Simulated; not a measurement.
Input (SVWN5/def2-TZVPD):

Input:
```yaml
crystal:
  periodic: [false, false, false]
  atoms:
    - {symbol: C, position_ang: [-2.79245400, -0.29001883, -0.32287993]}
    - {symbol: C, position_ang: [-1.38119391, -0.60926901, -0.80832797]}
    - {symbol: C, position_ang: [-0.30097050, 0.03479245, 0.05717139]}
    - {symbol: C, position_ang: [1.10983467, -0.28939626, -0.43514003]}
    - {symbol: C, position_ang: [2.22176687, 0.32360315, 0.38618814]}
    - {symbol: O, position_ang: [2.13753294, 1.00869953, 1.34258357]}
    - {symbol: H, position_ang: [-2.94550082, -0.64485228, 0.69884525]}
    - {symbol: H, position_ang: [-3.54649748, -0.76046163, -0.95608220]}
    - {symbol: H, position_ang: [-2.97530945, 0.78690916, -0.32939627]}
    - {symbol: H, position_ang: [-1.23503897, -1.69427521, -0.82253240]}
    - {symbol: H, position_ang: [-1.26463979, -0.27249508, -1.84360569]}
    - {symbol: H, position_ang: [-0.40490248, -0.29977297, 1.09259949]}
    - {symbol: H, position_ang: [-0.43445283, 1.11958303, 0.07326712]}
    - {symbol: H, position_ang: [1.29679713, -1.36767200, -0.45058902]}
    - {symbol: H, position_ang: [1.26738236, 0.04517173, -1.46524450]}
basis:
  gaussian:
    orbitals: def2-TZVPD
hamiltonian:
  xc: {name: SVWN5}
magnetization: {spin_polarized: true, initial_magnetization: 1}
output: {forces: true}
```

Output:

```
Functional definition: SVWN5
integrals: 0.25 GiB planned
1513 factors; their error is unknown
0.22 GiB of the device are held for the grids
1.77 GiB of device memory are held for the factors and their scratch space
mean field: 2.26 GiB planned
mean field evaluation 1: about -7295.5463 eV, gradient 6.6e1 eV
mean field evaluation 2: about -7247.7186 eV, gradient 1.2e2 eV
mean field evaluation 4: about -7314.0160 eV, gradient 2.1e1 eV
mean field evaluation 8: about -7315.6401 eV, gradient 3.7e-1 eV
mean field evaluation 16: about -7315.5801 eV, gradient 8.4e-3 eV
mean field -7315.58009264 eV, -268.8426097261 hartree, gradient 5.8e-5 eV, S^2 0.751350; 0 other end points of the search recorded, 0 dependent functions left out
the calculation of the forces begins
reference -7315.58015158 eV, -268.8426118923 hartree; 24, 23 occupied and 282, 283 virtual orbitals, 1513 factors
Total energy: -7315.58015158 eV, -268.8426118923 hartree
Atom 0 at    -2.792454    -0.290019    -0.322880 Å, force     0.728109    -0.148555    -0.227962 eV/Å
Atom 1 at    -1.381194    -0.609269    -0.808328 Å, force    -0.130848     0.468929     0.656748 eV/Å
Atom 2 at    -0.300970     0.034792     0.057171 Å, force     0.146269    -0.471541    -0.660832 eV/Å
Atom 3 at     1.109835    -0.289396    -0.435140 Å, force    -0.198993     0.557420     0.781941 eV/Å
Atom 4 at     2.221767     0.323603     0.386188 Å, force    -0.376662    -0.304174    -0.412624 eV/Å
Atom 5 at     2.137533     1.008700     1.342584 Å, force    -0.074903     0.054712     0.078354 eV/Å
Atom 6 at    -2.945501    -0.644852     0.698845 Å, force    -0.029712    -0.105199     0.309145 eV/Å
Atom 7 at    -3.546497    -0.760462    -0.956082 Å, force    -0.219154    -0.137849    -0.185593 eV/Å
Atom 8 at    -2.975309     0.786909    -0.329396 Å, force    -0.038681     0.325613    -0.000249 eV/Å
Atom 9 at    -1.235039    -1.694275    -0.822532 Å, force     0.064286    -0.338628    -0.001597 eV/Å
Atom 10 at    -1.264640    -0.272495    -1.843606 Å, force     0.054981     0.108306    -0.322569 eV/Å
Atom 11 at    -0.404902    -0.299773     1.092599 Å, force    -0.037753    -0.109233     0.355381 eV/Å
Atom 12 at    -0.434453     1.119583     0.073267 Å, force    -0.047741     0.370481     0.010868 eV/Å
Atom 13 at     1.296797    -1.367672    -0.450589 Å, force     0.085178    -0.364535    -0.025762 eV/Å
Atom 14 at     1.267382     0.045172    -1.465245 Å, force     0.075626     0.094254    -0.355249 eV/Å
Dipole moment:    -0.409290    -0.259751    -0.349821 e Å
```

It need not be the lowest isomer of its formula.
